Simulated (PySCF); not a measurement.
**Po⁺: excitation energy**

Po⁺ [Xe] 4f14 5d10 6s2 6p3 (4S) → Po⁺ [Xe] 4f14 5d10 6s2 6p2 6d1 (high-spin determinant), as a difference of total energies. Calculation: PySCF 2.14, in x2c-TZVPPall with one added diffuse shell each of s, p, d, f type (12s8p7d4f, 99 functions); scalar relativity by spin-free X2C-1e. Correlated levels: valence: [Xe] 4f14 5d10 frozen. The calculations carry no spin-orbit coupling.

| method | excitation energy (eV) |
| --- | --- |
| UHF | 10.776 |
| MP2 (valence) | 10.732 |
| SCS-MP2 (valence) | 10.728 |
| CCSD (valence) | 10.421 |
| CCSD(T) (valence) | 10.259 |

Problem. How much does correlation contribute at CCSD(T) (valence)?

Solution. 10.259 − (10.776) = -0.517 eV, measured against UHF.

Spin-orbit coupling is strong in these open shells (close to jj coupling). The scalar numbers leave it out and a first-order estimate fails, so it can dominate the gap to the real levels.

The promoted electron is Rydberg-like, and one or two diffuse shells describe it only roughly, which tends to raise the upper state.

The coupled-cluster amplitudes are large for the upper state (T1 above 0.03 or a double amplitude above 0.15), so a single reference is strained.

One determinant can mix LS terms or lose the atom's symmetry, so its energy needn't be that of a pure term.
